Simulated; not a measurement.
Basis-set series for CH$_{3}$AlClFO, SMILES `O[CH2][Al]([F])[Cl]`. Charge 0, multiplicity 1. The structure was optimised at the PBE0-D4/def2-TZVP level. It is one conformer, not always the lowest.

```json
{"functional": "PBE0-D4", "basis": "def2-SVP", "functions": "93", "energy (Eh)": "-916.86709", "HOMO (eV)": "-7.46", "LUMO (eV)": "-0.67"}
{"functional": "PBE0-D4", "basis": "def2-QZVPP", "functions": "401", "energy (Eh)": "-917.41252", "HOMO (eV)": "-7.74", "LUMO (eV)": "-0.90"}
{"functional": "ωB97M-V", "basis": "def2-SVP", "functions": "93", "energy (Eh)": "-917.24685", "HOMO (eV)": "-9.77", "LUMO (eV)": "1.04"}
{"functional": "ωB97M-V", "basis": "def2-QZVPP", "functions": "401", "energy (Eh)": "-917.79483", "HOMO (eV)": "-10.07", "LUMO (eV)": "0.47"}
```

Question: Give the rows for def2-TZVPP. (Best estimate.)

Answer: the program gave:
```tsv
functional	basis	functions	energy (Eh)	HOMO (eV)	LUMO (eV)
PBE0-D4	def2-TZVPP	219	-917.37866	-7.70	-0.80
ωB97M-V	def2-TZVPP	219	-917.76259	-10.02	0.81
```

Positive LUMOs are unbound and depend on the basis.

Wall-clock times of runs on this molecule (8 atoms): PBE0-D4/def2-SVP single point, 1.7 s; B97M-V/def2-TZVPP single point, 14 s; wB97M-V/def2-TZVPP single point, 19 s; PBE0-D4/def2-TZVP vibrational analysis, 2.9 min. They ran on 2 threads of Arm Neoverse V1. The hosts were shared, and the program was a development build.
